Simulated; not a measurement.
Reaction (ligand exchange at the Si–O bond): `C=C(C)O[SiH3]` + `CB(C)N` → `CB(C)N[SiH3]` + `C=C(C)O`

Calculated with an electronic-structure code (gas phase, PBE0-D4/def2-TZVP geometries, no zero-point term in ΔE). CCSD(T)/CBS is the MP2 limit (def2-TZVPP, def2-QZVPP) plus CCSD(T) − MP2 in def2-TZVPP, frozen cores. One conformer a species, not always the lowest.

```tsv
species	MP2/def2-SVP energy (Eh)
`C=C(C)O[SiH3]`	-482.52204
`CB(C)N`	-160.02968
`CB(C)N[SiH3]`	-450.14719
`C=C(C)O`	-192.39371
```

Problem. Work out ΔE.

Solution. ΔE = (-450.14719) + (-192.39371) − (-482.52204) − (-160.02968) = 0.01082 Eh = +6.8 kcal/mol. CCSD(T)/CBS gives +8.0 kcal/mol.

Largest T1 diagnostic among the species: 0.012.

In def2-TZVPP, CCSD(T) changes the Hartree–Fock value by −1.4 kcal/mol (the triples alone add −0.2 kcal/mol) and MP2 changes it by −1.3 kcal/mol. At CCSD(T), def2-SVP lies −1.1 kcal/mol from the extrapolated value and def2-TZVPP −0.1 kcal/mol.

Wall-clock times of runs on species here: PBE0-D4/def2-TZVP vibrational analysis (4 runs), 61 s to 4.8 min each. They ran on 2 to 4 threads of Arm Neoverse V1 or Intel Xeon Platinum 8488C (where recorded). Some shared hosts; development build.
